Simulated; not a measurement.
The numbers below are computed, except where a source is named.
Dispersion coefficients C6 (hartree bohr^6) between ground-configuration atoms and ions, from the Casimir-Polder integral (3/pi) of alpha_A(iw) alpha_B(iw). Level of theory: non-relativistic Kohn-Sham, LDA (Slater exchange, Perdew-Wang correlation), spin-polarised, spherical densities, point nucleus; open shells are filled with parallel spins first (spin-orbit coupling, left out, can overturn this in heavy ions) (a radial shooting solver on a logarithmic mesh with Libxc functionals). Response by self-consistent Sternheimer equations with the Hartree and adiabatic LDA kernel.

\begin{tabular}{lrrrr}
C6 & Sb3+ & Ar & As & Rb \\ \hline
Sb3+ & 54.82 &  &  &  \\
Ar & 61.72 & 70.49 &  &  \\
As & 120.6 & 135.7 & 283.1 &  \\
Rb & 322.8 & 348.0 & 846.7 & 4298 \\
\end{tabular}

Static polarisabilities (bohr^3): Sb3+ ([Kr] 4d10 5s2) 11.56, Ar ([Ar]) 12.00, As ([Ar] 3d10 4s2 4p3) 33.19, Rb ([Kr] 5s1) 301.1. The combination rule 2 Ca Cb / ((alpha_b/alpha_a) Ca + (alpha_a/alpha_b) Cb) gives 61.93 for Ar-Sb3+, against 61.72 from the integral.

Time and hardware: 4 timed runs behind this took 0.4 to 0.95 s of wall time each, on one thread (processor not recorded).
